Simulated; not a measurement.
The numbers below are computed, except where a source is named.
Problem. The americium ion Am+, [Rn] 5f7 7s1. Level of theory: non-relativistic Kohn-Sham, exchange-only PBE, spin-polarised, spherical densities, point nucleus (a radial shooting solver on a logarithmic mesh with Libxc functionals). Every spin shell is full or empty, so the densities are truly spherical. Functionals are evaluated on that one density, not self-consistently. Rank these orbital-free kinetic functionals by their error against the exact value of the orbitals, and give that value: Thomas-Fermi, TF + vW, TF + vW/9, LC94, Thakkar, Pearson, PG1, DePristo-Kress, Ernzerhof.

Solution. Exact: 27694.2 hartree. From best to worst, with 100 (|E| - |E exact|)/|E exact| (equal figures are ties): LC94 +0.04, DePristo-Kress -0.19, Ernzerhof -0.45, TF + vW/9 -0.64, Pearson -0.77, Thakkar -0.81, Thomas-Fermi -4.35, PG1 +11.62, TF + vW +29.06.

The run behind this took 0.47 s of wall time on one thread (processor not recorded).
